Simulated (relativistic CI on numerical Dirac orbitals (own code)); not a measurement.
# Mc XCVI: what numerical and physical settings do to a radial Dirac CI calculation

Reference input:

```
atom Mc  Z=115  charge=95  electrons=20
nucleus A=290  rms_radius_fm=6.1036
hamiltonian dirac-coulomb  breit=on  qed=on  c_scale=1
orbitals kli  potential=per-configuration
slater_scale 1
correlation none
mixing on
grid step=0.0125 r_max=2
scf mixing=0.4 start=green max_iterations=150 tolerance=2e-08 node_fill=0.05
configurations
  [Ar] 3d2
  [Ne] 3s2 3p5 3d3
end
```

Computed lowest total energy -38272.82699 Ha, first excitation 378682.1 cm⁻¹, 17 SCF steps. Runs with settings changed; * marks those that are bad on purpose:

| Changed | Outcome | Lowest level | ΔE (Ha) | First excitation (cm⁻¹) | SCF steps | Message |
| --- | --- | --- | --- | --- | --- | --- |
| SCF tolerance 0.0001, Slater scale 1.2, end of the grid at 1.4 bohr | converged | 3p⁶3d² ³F2 | -0.0711 | 445553.6 | 12 |  |
| nuclear radius 6.7139 fm | converged | 3p⁶3d² ³F2 | 24.6 | 378692.1 | 17 |  |
| grid step 0.03, SCF tolerance 1e-10 | converged | 3p⁶3d² ³F2 | 0.000382 | 378682.1 | 20 |  |
| end of the grid at 3.0 bohr, QED terms off | converged | 3p⁶3d² ³F2 | -61.4 | 378674.6 | 17 |  |
| SCF mixing 0.001 * | converged | 3p⁶3d² ³F2 | 1.24e-10 | 378682.1 | 22 |  |
| configuration list: extra electron * | refused |  |  |  | 0 | configuration [Ne] 3s2 3p5 3d3 4s has 21 electrons, the ion has 20 |
